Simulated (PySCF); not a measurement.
A side-by-side comparison of computed properties.

First species: C2H5F3SSi.
InChI=1S/C2H5F3SSi/c3-2(4,5)6-1-7/h1H2,7H3

Second species: C6H9FO.
Cartesian coordinates in Å at the GFN2-xTB level; atoms count from 1:
```xyz
17
C6H9FO angstrom
C      2.4688   -0.0489   -0.0644
C      1.1522    0.0157    0.0132
C      0.2322   -1.1531    0.2400
C     -1.1740   -0.6246   -0.0496
O     -2.1269   -1.3298    0.7021
C     -1.0684    0.8653    0.3207
F     -2.0437    1.6043   -0.3204
C      0.3351    1.2757   -0.1115
H      3.0726    0.8296   -0.2132
H      2.9930   -0.9847    0.0201
H      0.2654   -1.4664    1.2865
H      0.4863   -2.0141   -0.3753
H     -1.4007   -0.6943   -1.1250
H     -2.9995   -0.9611    0.5242
H     -1.2356    1.0014    1.3955
H      0.7367    2.0962    0.4818
H      0.2994    1.6009   -1.1549
```

Levels: B3LYP/def2-SVPD for HOMO energy, LUMO energy, HOMO–LUMO gap and static isotropic polarisability; TDDFT B3LYP/def2-SVPD for lowest singlet excitation; TDA B3LYP/def2-SVPD for lowest triplet excitation (Tamm–Dancoff). Geometries: GFN2-xTB. Each species is one conformer at its optimised geometry, gas phase, non-relativistic unless stated. Electronic properties by PySCF.

The conformers computed, where there is a choice (atom-mapped SMILES and torsion angles):
- `[F:1][C:2]([F:3])([F:4])[S:5][CH2:6][SiH3:7]`: F1–C2–S5–C6 -43°, C2–S5–C6–Si7 -58°

The conformers of `C=C1C[C@@H](O)[C@H](F)C1` aren't listed.

| property | column X | column Y |
| --- | --- | --- |
| HOMO energy | -7.10 eV | -7.16 eV |
| LUMO energy | -0.35 eV | -0.59 eV |
| HOMO–LUMO gap | 6.75 eV | 6.57 eV |
| lowest singlet excitation | 6.53 eV | 5.31 eV |
| lowest triplet excitation (Tamm–Dancoff) | 4.20 eV | 4.84 eV |
| static isotropic polarisability | 75.0 au | 75.2 au |

Q: Which column belongs to which species?

A: Column X is the second species and column Y the first. The first has 12 atoms and 74 electrons, the second 17 and 62.

Q: How does each property change from the first species to the second?

A: HOMO energy +0.06 eV; LUMO energy +0.24 eV; HOMO–LUMO gap +0.18 eV; lowest singlet excitation +1.22 eV; lowest triplet excitation (Tamm–Dancoff) -0.64 eV; static isotropic polarisability -0.2 au.

On the first: In wavenumbers S1 is 42800 cm⁻¹ (1 eV = 8065.54 cm⁻¹). S1 lies 1.26 eV below the HOMO–LUMO gap; its leading configuration is HOMO→LUMO, weight 0.94.

On the second: In wavenumbers S1 is 52600 cm⁻¹ (1 eV = 8065.54 cm⁻¹). The principal polarisabilities are 59.5, 72.4 and 93.1 au; their mean is the isotropic value.

Of two timed runs behind this (TDDFT B3LYP/def2-SVPD; inputs of 12 to 17 atoms), the shorter took 38 s of wall time and the longer 48 s, on one thread of Arm Neoverse V1 or Arm Neoverse V2. The hosts were shared, so the times are rough.
